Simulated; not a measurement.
All-electron atom: Cl III in [Ne] 3s2 3p2.5 4p0.5 (fractional occupations, a model configuration).

All-electron calculation, non-relativistic Kohn-Sham, BLYP, spin-polarised, spherical densities, point nucleus; open shells are filled with parallel spins first. Program: a radial shooting solver on a logarithmic mesh with Libxc functionals.

Energy parts (eV):
| part | energy |
|---|---|
| total | -12473.210 |
| kinetic | 12460.508 |
| electron-nucleus | -29228.854 |
| Hartree | 5038.395 |
| exchange-correlation | -743.259 |

Orbitals (lengths in bohr, moments of r in powers of bohr; <r^-3> diverges for s and p1/2):
| orbital | occ. | eigenvalue (eV) | <1/r> | <r^2> | <r> | <r^-3> |
|---|---|---|---|---|---|---|
| 1s up | 1 | -2775.414 | 16.55 | 0.01123 | 0.09142 | - |
| 1s down | 1 | -2774.855 | 16.55 | 0.01123 | 0.09140 | - |
| 2s up | 1 | -283.1350 | 3.288 | 0.2365 | 0.4462 | - |
| 2s down | 1 | -282.6287 | 3.287 | 0.2362 | 0.4460 | - |
| 2p up | 3 | -224.1701 | 3.205 | 0.2062 | 0.4068 | 101.6 |
| 2p down | 3 | -223.4523 | 3.203 | 0.2059 | 0.4067 | 101.4 |
| 3s up | 1 | -49.0825 | 0.9743 | 2.313 | 1.421 | - |
| 3s down | 1 | -45.7874 | 0.9681 | 2.376 | 1.436 | - |
| 3p up | 2.5 | -35.7837 | 0.8715 | 2.815 | 1.555 | 10.51 |
| 3p down | 0 | -32.7129 | 0.8554 | 2.974 | 1.593 | 10.19 |
| 4p up | 0.5 | -11.2351 | 0.3214 | 19.50 | 4.158 | 1.807 |

The highest occupied level is 4p up at -11.235 eV. The configuration is held as typed, so some empty levels lie below it. Spin moment in Bohr magnetons: 3. The spin density at the nucleus is -0.1048 e/bohr^3 (1s -0.3641, 2s 0.1629, 3s 0.0964), a Fermi contact field of -5.5 T. The electron density at the nucleus is 3231 e/bohr^3. Summed over all electrons, <r^2> = 23.21 bohr^2, which gives a Langevin (diamagnetic) susceptibility term of -18.4 x 10^-6 cm^3/mol. Virial ratio -V/T = 2.00102.

The calculation behind this took 0.07 s of wall time on one thread (processor not recorded).
